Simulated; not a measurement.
Saddle point of C$_{7}$H$_{11}$O$_{2}$, doublet (C₄H₇O₂ ([CH3][CH][C]([O])[O][CH3]) + C₃H₄ (C#CC) → C₇H₁₁O₂ ([CH3][C][CH][CH]([CH3])[C]([O])[O][CH3]); bonds formed: C1–C4), PBE0-D4/def2-TZVP structure:

C1  (-1.825, -0.052, 0.298)
C2  (-2.003, 0.639, -0.695)
C3  (-1.924, 1.558, -1.807)
C4  (0.108, 0.342, 1.310)
C5  (0.096, -0.647, 2.419)
C6  (0.952, 0.189, 0.140)
O7  (1.160, 1.058, -0.680)
O8  (1.470, -1.051, 0.029)
C9  (2.251, -1.274, -1.134)
H10  (-2.118, -0.801, 1.003)
H11  (-0.901, 1.938, -1.894)
H12  (-2.188, 1.063, -2.745)
H13  (-2.602, 2.403, -1.666)
H14  (-0.132, 1.373, 1.534)
H15  (-0.768, -0.495, 3.071)
H16  (0.992, -0.546, 3.044)
H17  (0.083, -1.672, 2.045)
H18  (2.596, -2.304, -1.070)
H19  (1.652, -1.130, -2.035)
H20  (3.100, -0.590, -1.169)
(Å)

Energies are electronic, without zero-point energy. Barriers and step energies count from the start structure reached by relaxing down the imaginary mode; all methods use the PBE0-D4 structures, on which another method's saddle can fall below an end. Basis: def2-TZVPP, with def2-QZVPP for the basis limit; cores frozen in the correlated methods; orbitals are unrestricted. B3LYP uses VWN-RPA correlation. Extrapolation: Hartree–Fock as exp(−7.88 √X), correlation as X^−2.97.

| method | barrier (kcal/mol) | step energy (kcal/mol) |
| --- | --- | --- |
| SPW92 | 0.23 | -24.19 |
| PBE-D4 | 4.85 | -18.17 |
| BLYP-D4 | ? | -12.75 |
| r2SCAN-D4 | 6.60 | -18.16 |
| B97M-V | 8.74 | -16.29 |
| PBE0-D4 | 7.62 | -20.39 |
| B3LYP-D4 | 8.54 | -14.70 |
| r2SCAN0-D4 | 8.42 | -19.95 |
| BHLYP-D4 | 11.74 | -16.65 |
| CAM-B3LYP-D4 | ? | -16.07 |
| wB97X-V | 10.44 | -18.49 |
| wB97M-V | 10.41 | -16.03 |
| B2PLYP | ? | -14.40 |
| PBE-QIDH | 10.25 | -20.30 |
| RPA on PBE | 9.87 | -17.14 |
| HF | 17.57 | -16.08 |
| MP2 | 18.10 | -12.82 |
| CCSD | 11.84 | -16.92 |
| CCSD(T) | 10.07 | -17.09 |

Problem. Fill in the withheld barriers. (To be estimated.)

Solution. The calculation gives: CAM-B3LYP-D4 10.53; B2PLYP 10.39; BLYP-D4 6.11 kcal/mol. Each is the energy of the saddle less that of the start structure, by the same method.

For comparison, the barrier by CCSD(T) at an estimated basis limit (MP2 extrapolated from triple and quadruple zeta, plus CCSD(T) − MP2 in triple zeta) is 10.27 kcal/mol.

No T1 diagnostic of these runs exceeds 0.026. ⟨S²⟩ of the unrestricted Hartree–Fock references: 0.79 to 1.01 (a pure state has 0.75). The unrestricted reference is spin-contaminated, which hurts MP2 most.

Labels in which every atom is bracketed show which atoms are joined, not bond orders.

For scale, one of the runs: CCSD(T)/def2-TZVPP, 433 basis functions (an equivalent command: `dft run in.yaml --threads 11 --backend cuda`). Time: 83 s of wall clock on 11 CPU threads and one NVIDIA H100; the host was shared. Peak host memory: 2.8 GiB.
